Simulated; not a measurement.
Isomers of CH5GaO, B3LYP-D3(BJ)/def2-TZVP minima; one conformer of each, the lowest of an xTB search, which can miss the lowest at this level.

A: [CH3][GaH][OH]

B: C[O][GaH2]

Programs: an electronic-structure code (Gaussian orbitals). Values without a source in brackets are computed.

Q: Put the candidates in order of electronic energy, lowest first, for wB97X-V/def2-TZVPP.

A: A (0.000 eV), B (0.935 eV)

The program is an electronic-structure code.
